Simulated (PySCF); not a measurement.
Q: Write Cartesian coordinates for `CC(C)C1=CCC(Cl)=CO1` as optimised with PBE0-D3(BJ)/def2-SVP.

A: 
```xyz
21
C8H11ClO angstrom
C     -1.848   -0.946   -0.535
C     -1.207    0.374   -0.109
C     -1.712    0.825    1.262
C      0.290    0.272   -0.120
C      1.125    0.987   -0.884
C      2.618    0.841   -0.851
C      2.975   -0.205    0.156
Cl     4.658   -0.542    0.371
C      2.067   -0.871    0.877
O      0.730   -0.669    0.772
H     -1.595   -1.747    0.175
H     -2.944   -0.852   -0.567
H     -1.500   -1.254   -1.533
H     -1.466    1.147   -0.850
H     -1.267    1.787    1.555
H     -2.807    0.940    1.253
H     -1.454    0.083    2.033
H      0.686    1.716   -1.568
H      3.021    0.562   -1.843
H      3.113    1.797   -0.593
H      2.321   -1.635    1.611
```

Orientation and origin are arbitrary. Atoms count from 1 in this order. Of the pairs four or more bonds apart, O10···H11 is among the closest relative to their van der Waals radii: 2.63 Å, 97 % of the sum of Bondi's values. The C–C distances run from 1.337 Å (C7=C9, drawn double) to 1.529 Å (C1–C2, drawn single), a spread of 0.192 Å. The 6-membered ring C4–C5–C6–C7–C9–O10 has internal angles of 108.7° to 123.8° (sum 720°, against 720° for a flat polygon); it is planar, 0.00 Å rms from its mean plane, widest ring torsion 0°.

Bonds between heavy atoms (Å): C1–C2 1.529, C2–C3 1.529, C2–C4 1.500, C4=C5 1.339, C5–C6 1.501, C6–C7 1.495, C7–Cl8 1.731, C7=C9 1.337, C9–O10 1.355, C4–O10 1.369.

Method used: PySCF 2.14.0, PBE0-D3(BJ)/def2-SVP geometry optimisation, gas phase.

Point group: Cs (tolerance 0.08 Å). No frequency check. One conformer, not necessarily the lowest (C1–C2–C4–C5 118°).

The PBE0-D3(BJ)/def2-SVP geometry optimisation behind this (21 atoms in its input) took 5 min of wall time on one thread (processor not recorded).
